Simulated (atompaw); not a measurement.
P (Z = 15): PAW (atompaw) pseudisation with PBE, non-relativistic reference atom.

```
Element                 : phosphorus
Generator               : atompaw 4.2.0.5
Type                    : PAW
Functional              : PBE
Relativity              : non-relativistic
Frozen core             : [Ne]
Valence charge          : 5
Reference configuration : 3s2 3p3
Partial waves           : 3s (bound): rc 1.55 bohr; 3s channel at 0.15 Ry: rc 1.50 bohr; 3p (bound): rc 1.55 bohr; 3p channel at 0.2 Ry: rc 1.55 bohr
Local potential         : troulliermartins scheme with l = 2 at 0 Ry, radius 1.20 bohr
Core correction         : smooth core density matched at 1.50 bohr
Augmentation charge     : sinc compensation charge, radius 1.45 bohr; PAW radius 1.55 bohr; waves and projectors: custom polynom2 7 10 vanderbiltortho
```

All-electron outer shells of the reference configuration (PBE, non-relativistic, ld1.x):

| shell | level (eV) | outermost node (bohr) | outermost maximum (bohr) |
| --- | --- | --- | --- |
| 2p | -124.51 | – | 0.36 |
| 3s | -13.90 | 0.66 | 1.58 |
| 3p | -5.52 | 0.64 | 1.83 |

Q: Estimate the cutoffs (Ry, on a coarse ladder) from which the occupation-weighted sum of valence levels, in a spherical-Bessel basis at the reference potential, stays within 10 and 1 mRy of its value at 400 Ry.

A: 15 Ry and 21 Ry.

Q: What does a ghost test show?

A: No extra level below or beside the all-electron valence levels (s, p, d, f tested).

Q: Is the overlap operator S = 1 + Σ q|β⟩⟨β| positive definite (Bessel basis up to 400 Ry)?

A: Yes: its lowest eigenvalue is 0.32 (s channel).

Q: Which valence shell sets the plane-wave cutoff?

A: 3s: its level needs 18 Ry to come within 1 mRy, against 10 Ry for 3p.

Time and hardware: the atompaw run behind this took 0.42 s (wall time) on one thread (processor not recorded).
